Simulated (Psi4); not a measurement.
Vertical ionisation from total energies

System: C2H3N3 (SMILES c1nc[nH]n1), singlet, geometry from GFN2-xTB. Level: Psi4 with B3LYP/3-21G. Sums are taken with unrounded values, so a last digit can differ.

Total energies at one geometry, open shells unrestricted:

```tsv
state	E (Eh)
charge +0, multiplicity 1	-240.88059
charge +1, multiplicity 2	-240.49847
charge +0, multiplicity 3	-240.68809
```

Question: Work out the vertical ionisation energy, the singlet-triplet gap.

Answer: IP = E(+1) - E(0) = 0.38212 Eh × 27.2114 eV/Eh = 10.40 eV. The triplet lies 0.19250 Eh = 5.24 eV above the singlet. All are values of this method in this basis, for the states on which the SCF converged; none is measured.
